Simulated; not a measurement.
The numbers below are computed, except where a source is named.
Task: Coulomb parameter of the 5f shell of the einsteinium ion Es+ in the model configuration [Rn] 5f11 7s1, as a second difference U = [E(n + 1) + E(n - 1) - 2 E(n)] / (1)^2 with all orbitals relaxed. "Bare": the charge of the atom changes with n. "Screened": the 7s shell takes up the change at fixed total charge, which measures U(5f,5f) + U(7s,7s) - 2 U(5f,7s). Level of theory: scalar-relativistic Kohn-Sham, r2SCAN, spin-unpolarised, spherical densities, finite nucleus; meta-GGA in the generalised Kohn-Sham scheme; Fermi nuclear charge, rms radius 5.85 fm (estimated from 0.836 A^(1/3) + 0.57 fm) (a radial shooting solver on a logarithmic mesh with Libxc functionals). Estimate both.

Result: U(bare) = 12.658 eV, U(screened by 7s) = 3.743 eV, against the Slater integral F0(5f,5f) = 21.781 eV with frozen orbitals.

Cost: 5 timed runs behind this took 0.12 to 0.43 s of wall time each (median 0.14 s), on one thread (processor not recorded).
